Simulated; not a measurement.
A nudged elastic band was laid between two geometries of BCl3 + H2 (6 atoms, charge 0, multiplicity 1).

The calculation used RKS PBE0-D4/def2-SVP.

```json
{
  "movable images": "7",
  "climbing image": "yes",
  "spring": "5.0 eV/Å²",
  "optimiser": "quadratic models (default)",
  "start path": "through a guess of the saddle point",
  "force threshold": "0.05 eV/Å",
  "iteration limit": "60",
  "end points": "relaxed"
}
```

Image 0:

```xyz
6
Properties=species:S:1:pos:R:3
B -0.010 0.563 0.060
Cl -0.016 0.945 1.760
Cl 1.501 0.406 -0.789
Cl -1.516 0.349 -0.787
H 0.110 -2.603 0.618
H 0.048 -2.330 1.325
```

Image 8:

```xyz
6
Properties=species:S:1:pos:R:3
B 0.059 -0.408 -0.657
Cl 0.054 -0.119 2.543
Cl 1.503 0.516 -0.958
Cl -1.512 0.293 -0.927
H 0.147 -1.561 -0.337
H -0.133 -1.391 2.522
```

(1) Which bonds break or form, and what moves?

(2) Give the energies along the band, and the barrier.

(3) What is the geometry of the highest image?

(4) What are the harmonic wavenumbers there?

Answers

(1) Bonds broken: B1–Cl2, H5–H6. Bonds formed: B1–H5, Cl2–H6. BCl3 + H2 becomes BCl2H + ClH.

(2) The forces met the threshold. The highest image is number 4 of 0 to 8, 32.5 kcal/mol above the first end and 18.6 kcal/mol above the last; the last end lies 13.9 kcal/mol above the first. A vibrational analysis at the climbing image gives one clearly imaginary mode, 811i cm⁻¹: a first-order saddle point. The orbitals stay closed-shell, which can raise the energy where a bond breaks towards radicals; this wasn't checked here.

```tsv
image	path coordinate (Å)	energy (kcal/mol)	B1–Cl2 (Å)	H5–H6 (Å)	B1–H5 (Å)
0	0.00	0.0	1.74	0.76	3.22
1	0.56	0.8	1.74	0.76	2.73
2	1.11	5.2	1.76	0.76	2.22
3	1.67	17.2	1.83	0.80	1.65
4	2.23	32.5	2.10	1.08	1.30
5	2.71	21.9	2.55	1.48	1.22
6	3.19	15.5	3.01	1.87	1.21
7	3.68	14.2	3.20	2.36	1.20
8	4.16	13.9	3.21	2.88	1.20
```

(3) 
```xyz
6
Properties=species:S:1:pos:R:3
B 0.018 -0.335 0.014
Cl 0.009 0.139 2.063
Cl 1.548 0.172 -0.701
Cl -1.529 0.118 -0.701
H 0.040 -1.610 0.264
H 0.032 -1.154 1.247
```

(4) 811i, 186, 215, 308, 669, 702, 754, 941, 1059, 1358, 1662, 2228 cm⁻¹.

Time of the run: 14 min on 1 thread of Arm Neoverse V2 (shared host), peak memory 0.15 GiB.
